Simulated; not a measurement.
Computed order of ionisation of flerovium. At each step one electron was removed from each of the four highest sub-shells of the ion before, moves of one valence electron (up to charge 6) and the configuration listed by NIST were tried, and the lowest configuration was kept. All-electron calculation, Dirac Kohn-Sham, relativistic LDA (MacDonald-Vosko exchange, VWN5 correlation), spin-unpolarised, spherical densities, finite nucleus; Fermi nuclear charge, rms radius of each element as measured or else 0.836 A^(1/3) + 0.57 fm. Program: a radial shooting solver on a logarithmic mesh with Libxc functionals. Sub-shells are occupied by j as written (lower j first in brackets).

| species | lowest configuration found | margin to the next tried (eV) | IE (eV) |
|---|---|---|---|
| Fl28+ | [Hg] 5f(5/2: 6, 7/2: 0) | 9.963 | 788.29 |
| Fl29+ | [Hg] 5f(5/2: 5, 7/2: 0) | 2.431 | 823.56 |
| Fl30+ | [Xe] 4f14 5d10 5f(5/2: 5, 7/2: 0) 6s1 | 3.167 | 853.19 |
| Fl31+ | [Xe] 4f14 5d10 5f(5/2: 5, 7/2: 0) | 6.756 | 893.42 |
| Fl32+ | [Xe] 4f14 5d10 5f(5/2: 4, 7/2: 0) | 206.44 | 933.14 |
| Fl33+ | [Xe] 4f14 5d10 5f(5/2: 3, 7/2: 0) | 207.15 | 973.36 |
| Fl34+ | [Xe] 4f14 5d10 5f(5/2: 2, 7/2: 0) | 207.82 | 1014.1 |
| Fl35+ | [Xe] 4f14 5d10 5f(5/2: 1, 7/2: 0) | 208.45 | 1055.3 |
| Fl36+ | [Xe] 4f14 5d10 | 209.03 | 1306.7 |
| Fl37+ | [Xe] 4f14 5d(3/2: 4, 5/2: 5) | 42.982 | 1350.0 |
| Fl38+ | [Xe] 4f14 5d(3/2: 4, 5/2: 4) | 43.621 | 1393.6 |
| Fl39+ | [Xe] 4f14 5d(3/2: 4, 5/2: 3) | 44.267 | 1437.6 |

Spin polarisation and multiplet splitting are left out, so open shells lie too high by an amount that depends on their filling.

Timing: 13 timed runs behind this took 0.14 to 0.18 s of wall time each (median 0.15 s), on one thread (processor not recorded).
